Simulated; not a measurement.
Geometry optimisation, UKS LDA/def2-SVP.

Input:

```yaml
crystal:
  periodic: [false, false, false]
  atoms:
    - { symbol: In, position_ang: [0.0, 0.0, 0.0] }
    - { symbol: Cl, position_ang: [0.0, 0.0, 2.69] }
    - { symbol: O, position_ang: [1.7233, 0.0, -0.995] }
    - { symbol: H, position_ang: [2.0232, -0.9519, -1.1499] }
    - { symbol: Cl, position_ang: [-2.113, 0.0, -1.22] }
    - { symbol: Cl, position_ang: [0.0, 0.0, 5.03] }
magnetization:
  spin_polarized: true
  initial_magnetization: 1
basis:
  gaussian: { orbitals: def2-SVP }
hamiltonian:
  xc: lda
relax:
  f_tol: 0.15
  max_steps: 25
  restrain:
    - { distance: [1, 5], at: 3.24, k: 30.0 }
    - { distance: [0, 1], at: 2.44, k: 30.0 }
output:
  orbitals: {}
```

Launched with:

```bash
$ dft run input.yaml --threads 4 --pin off --max-ram 5120MiB --backend cpu --events-out ev --progress --plain --runs-dir out
```

Where does it end, and by what steps?

It did not converge within its limit. The restraints hold the end off the free minimum; the threshold counts their pulls, which the force column leaves out. Restrained pairs: Cl2–Cl6 (2.34 → 3.25 Å), In1–Cl2 (2.69 → 2.45 Å). After 24 steps the energy has fallen by 1.123 eV (the restraints' own energy left out); Cl6 moved furthest, 2.27 Å.

```tsv
step	energy less start (eV)	largest force component (eV/Å)	accepted
0	0.0000	1.152	yes
1	-0.1664	1.076	yes
2	-0.1905	0.431	yes
3	-0.1139	0.979	yes
4	-0.1221	0.965	yes
5	-0.1458	0.883	yes
6	-0.1657	0.865	yes
7	-0.1866	0.751	yes
8	-0.2377	0.664	yes
9	-0.1735	2.081	no
10	-0.2712	0.709	yes
11	-0.2868	0.747	yes
12	-0.3150	0.761	yes
13	-0.3364	0.758	yes
14	-0.3476	0.749	yes
15	-0.3733	0.653	yes
16	-0.3807	0.690	yes
17	-0.4208	0.709	yes
18	-0.4308	0.767	yes
19	-0.4652	0.787	yes
20	-0.4974	0.840	yes
21	-0.5257	0.888	yes
22	-0.6599	0.748	yes
23	-0.8649	0.951	yes
24	-1.1230	0.792	yes
```

```xyz
6
Properties=species:S:1:pos:R:3
In 0.022 -0.135 0.708
Cl 1.707 -1.127 2.189
O 1.083 -0.062 -0.983
H 2.007 -0.349 -0.801
Cl -2.236 0.182 0.198
Cl -0.949 0.539 3.044
```

Run time: 41 s on 4 threads of Arm Neoverse V1, with other jobs on the host, peak memory 0.24 GiB.
